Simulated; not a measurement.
Results of a calculation; reference values are marked as such.
F7+, configuration 1s1 2s1 (not the ground configuration).

Code: a radial shooting solver on a logarithmic mesh with Libxc functionals. Model: scalar-relativistic Kohn-Sham, B86b exchange with PBE correlation, spin-unpolarised, spherical densities, finite nucleus; Fermi nuclear charge, rms radius 2.8976 fm.

Energy parts (eV):
| part | energy |
|---|---|
| total | -1318.750 |
| kinetic | 1320.482 |
| electron-nucleus | -2697.978 |
| Hartree | 140.986 |
| exchange-correlation | -82.240 |

Orbitals (lengths in bohr, moments of r in powers of bohr; r(90%) holds 90 % of the orbital's charge):
| orbital | occ. | eigenvalue (eV) | r(90%) | <1/r> | <r^2> |
|---|---|---|---|---|---|
| 1s | 1 | -984.6532 | 0.300 | 8.939 | 0.03811 |
| 2s | 1 | -214.7036 | 1.09 | 2.077 | 0.5954 |
| 2p | 0 | -205.4816 | 0.987 | 2.048 | 0.4552 |
| 3s | 0 | -87.9136 | 2.40 | 0.8895 | 3.144 |
| 3d | 0 | -83.2878 | 2.03 | 0.8691 | 2.080 |

The highest occupied level is 2s at -214.70 eV. Summed over all electrons, <r^2> = 0.6335 bohr^2, which gives a Langevin (diamagnetic) susceptibility term of -0.502 x 10^-6 cm^3/mol. The electron density at the nucleus is 262.8 e/bohr^3 (large components only). The density falls to 0.001 e/bohr^3 at r = 1.63 bohr.

Timing: the calculation behind this took 0.03 s (wall time) on one thread (processor not recorded).
